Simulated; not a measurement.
All-electron atom: the rubidium ion Rb13+ in [Ar] 3d6. Calculated with a radial shooting solver on a logarithmic mesh with Libxc functionals: scalar-relativistic Kohn-Sham, HCTH/407, spin-polarised, spherical densities, point nucleus; open shells are filled with parallel spins first (spin-orbit coupling, left out, can overturn this in heavy ions).

Normalised radial functions P(r) = r R(r), r in bohr:

r,3s up,3p down,3d up
0.002384,0.1482,0.0042,0.0000
0.002982,0.1796,0.0063,0.0000
0.003731,0.2164,0.0095,0.0001
0.004705,0.2603,0.0145,0.0001
0.005886,0.3081,0.0218,0.0002
0.007364,0.3599,0.0326,0.0004
0.009213,0.4135,0.0485,0.0008
0.01153,0.4647,0.0717,0.0015
0.01442,0.5072,0.1049,0.0028
0.01804,0.5313,0.1518,0.0053
0.02257,0.5247,0.2161,0.0097
0.02824,0.4721,0.3014,0.0177
0.03533,0.3585,0.4094,0.0317
0.0442,0.1730,0.5373,0.0558
0.05574,-0.0931,0.6795,0.0979
0.06973,-0.3966,0.8021,0.1639
0.08724,-0.6896,0.8716,0.2651
0.1091,-0.8839,0.8363,0.4120
0.1365,-0.8761,0.6441,0.6103
0.1708,-0.5881,0.2661,0.8538
0.2137,-0.0240,-0.2710,1.1168
0.2674,0.6883,-0.8643,1.3505
0.3345,1.3154,-1.3514,1.4888
0.4185,1.6211,-1.5715,1.4724
0.5278,1.4975,-1.4467,1.2724
0.6603,1.0698,-1.0670,0.9463
0.826,0.5810,-0.6173,0.5826
1.033,0.2312,-0.2724,0.2851
1.293,0.0639,-0.0857,0.1057
1.617,0.0112,-0.0175,0.0273

3s up: eigenvalue -626.70 eV, 2 radial nodes at r = 0.0517, 0.215 bohr, <r> = 0.485 bohr, 90 % of the charge inside 0.712 bohr. 3p down: eigenvalue -543.67 eV, 1 radial node at r = 0.192 bohr, <r> = 0.487 bohr, 90 % of the charge inside 0.731 bohr. 3d up: eigenvalue -435.31 eV, 0 radial nodes, <r> = 0.457 bohr, 90 % of the charge inside 0.719 bohr.

Timing: the calculation behind this took 0.13 s of wall time on one thread (processor not recorded).
